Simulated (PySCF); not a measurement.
The PySCF input:
```python
from pyscf import gto, scf, dft

mol = gto.M(
    atom='''
C    -1.19313295    0.22923342   -0.14377722
C     0.17798836   -0.43028425   -0.21453957
N     1.14617846    0.31410065    0.45646090
H    -1.93180819   -0.36761044   -0.67294346
H    -1.14924284    1.21969932   -0.58787706
H    -1.49733299    0.33708216    0.89352925
H     0.12084398   -1.46133405    0.19198873
H     0.46550918   -0.58740119   -1.27484163
H     2.05964920   -0.13283533    0.40481861
''',
    basis='def2-tzvp',
    spin=1,
    verbose=4,
)

mf = dft.UKS(mol)
mf.xc = 'tpss'
mf = mf.density_fit(auxbasis='def2-universal-jkfit')
mf.kernel()
```

### Question
What is the computed <S^2> (DF-TPSS/def2-TZVP (PySCF))?

### Answer
0.754

### Question
What is the computed number of basis functions (DF-TPSS/def2-TZVP)?

### Answer
129

### Question
What HOMO energy does DF-TPSS/def2-TZVP give?

### Answer
-6.09 eV

### Question
Estimate the Mulliken (on the basis functions themselves) charges in atom order that DF-TPSS/def2-TZVP returns for this input.

### Answer
C1 -0.27, C2 -0.12, N3 -0.32, H4 0.10, H5 0.11, H6 0.11, H7 0.10, H8 0.10, H9 0.20

These values belong to the state on which the SCF converged, which isn't shown to be the lowest.

### Question
Roughly what does it cost on one core?

### Answer
roughly 27 core-seconds.
